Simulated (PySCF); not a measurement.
C$_{2}$H$_{4}$N, doublet, geometry from GFN2-xTB; PySCF with HF/def2-SV(P).

Here is a job for PySCF.
```python
from pyscf import gto, scf

mol = gto.M(
    atom='''
C    -0.000278   -0.322726    0.739550
N     0.022223    0.880287   -0.002247
C    -0.016102   -0.326097   -0.737894
H    -0.906945   -0.541434    1.294288
H    -0.934432   -0.547290   -1.272082
H     0.905790   -0.587246    1.274978
H     0.878303   -0.593103   -1.291393
''',
    basis='def2-sv(p)',
    charge=0,
    spin=1,
    verbose=4,
)

mf = scf.UHF(mol)
mf.kernel()
```

It wrote (shortened):

```
PySCF version 2.14.0

[INPUT] verbose = 4
[INPUT] num. atoms = 7
[INPUT] num. electrons = 23
[INPUT] charge = 0
[INPUT] spin (= nelec alpha-beta = 2S) = 1
[INPUT] symmetry False subgroup None
[INPUT] Mole.unit = angstrom
[INPUT] Symbol           X                Y                Z      unit          X                Y                Z       unit  Magmom
[INPUT]  1 C     -0.000278000000  -0.322726000000   0.739550000000 AA   -0.000525343863  -0.609863753276   1.397546955422 Bohr   0.0
[INPUT]  2 N      0.022223000000   0.880287000000  -0.002247000000 AA    0.041995383666   1.663501341015  -0.004246214602 Bohr   0.0
[INPUT]  3 C     -0.016102000000  -0.326097000000  -0.737894000000 AA   -0.030428370058  -0.616234020042  -1.394417568960 Bohr   0.0
[INPUT]  4 H     -0.906945000000  -0.541434000000   1.294288000000 AA   -1.713877660044  -1.023161974528   2.445849846311 Bohr   0.0
[INPUT]  5 H     -0.934432000000  -0.547290000000  -1.272082000000 AA   -1.765820562030  -1.034228210713  -2.403886587989 Bohr   0.0
[INPUT]  6 H      0.905790000000  -0.587246000000   1.274978000000 AA    1.711695026370  -1.109734107746   2.409359234846 Bohr   0.0
[INPUT]  7 H      0.878303000000  -0.593103000000  -1.291393000000 AA    1.659752124384  -1.120802233658  -2.440379089180 Bohr   0.0

nuclear repulsion = 70.0080858010533
number of shells = 26
number of NR pGTOs = 88
number of NR cGTOs = 50
basis = def2-sv(p)
ecp = {}

******** <class 'pyscf.scf.uhf.UHF'> ********
method = UHF
initial guess = minao
damping factor = 0
level_shift factor = 0
DIIS = <class 'pyscf.scf.diis.CDIIS'>
diis_start_cycle = 1
diis_space = 8
diis_damp = 0
SCF conv_tol = 1e-09
SCF conv_tol_grad = None
SCF max_cycles = 50
direct_scf = True
direct_scf_tol = 1e-13
number electrons alpha = 12  beta = 11
Set gradient conv threshold to 3.16228e-05
init E= -132.869149273442

cycle= 1 E= -132.253570590559  delta_E= 0.616  |g|= 0.27  |ddm|= 1.81
cycle= 2 E= -132.305911660987  delta_E= -0.0523  |g|= 0.102  |ddm|= 0.291
cycle= 3 E= -132.313459335711  delta_E= -0.00755  |g|= 0.0415  |ddm|= 0.122
cycle= 4 E= -132.315210135776  delta_E= -0.00175  |g|= 0.0114  |ddm|= 0.0578
cycle= 5 E= -132.315401254624  delta_E= -0.000191  |g|= 0.0053  |ddm|= 0.022
cycle= 6 E= -132.315443205766  delta_E= -4.2e-05  |g|= 0.0028  |ddm|= 0.0104
cycle= 7 E= -132.31545903054  delta_E= -1.58e-05  |g|= 0.00118  |ddm|= 0.00811
cycle= 8 E= -132.315462613839  delta_E= -3.58e-06  |g|= 0.0003  |ddm|= 0.00535
cycle= 9 E= -132.315462795471  delta_E= -1.82e-07  |g|= 9.21e-05  |ddm|= 0.00119
cycle= 10 E= -132.315462810377  delta_E= -1.49e-08  |g|= 3.23e-05  |ddm|= 0.00025
cycle= 11 E= -132.315462812562  delta_E= -2.18e-09  |g|= 9.62e-06  |ddm|= 0.000103
cycle= 12 E= -132.31546281276  delta_E= -1.98e-10  |g|= 2.24e-06  |ddm|= 3.6e-05
Extra cycle  E= -132.315462812766  delta_E= -5.83e-12  |g|= 1.22e-06  |ddm|= 3.95e-06
converged SCF energy = -132.315462812766  <S^2> = 0.7617334  2S+1 = 2.0116992
```
